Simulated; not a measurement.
All-electron atom: Br4+ in [Ar] 3d10 4s1 4p2 (not the ground configuration). All-electron calculation, Dirac Kohn-Sham, LDA (Slater exchange, Perdew-Wang correlation), spin-unpolarised, spherical densities, finite nucleus; open shells are shared between the two j in proportion to 2j + 1; Fermi nuclear charge, rms radius 4.1629 fm. Program: a radial shooting solver on a logarithmic mesh with Libxc functionals.

X-ray form factor f0, the Fourier transform of the density (f0(0) = 31):

sin(theta)/lambda (1/angstrom)  f0 (electrons)
0.05                                    30.703
0.1                                     29.865
0.15                                    28.620
0.2                                     27.134
0.25                                    25.554
0.3                                     23.979
0.4                                     21.018
0.5                                     18.344
0.6                                     15.933
0.8                                     11.976
1                                        9.271
1.25                                     7.304
1.5                                      6.228
2                                        4.919

Timing: the calculation behind this took 0.12 s of wall time on one thread (processor not recorded).
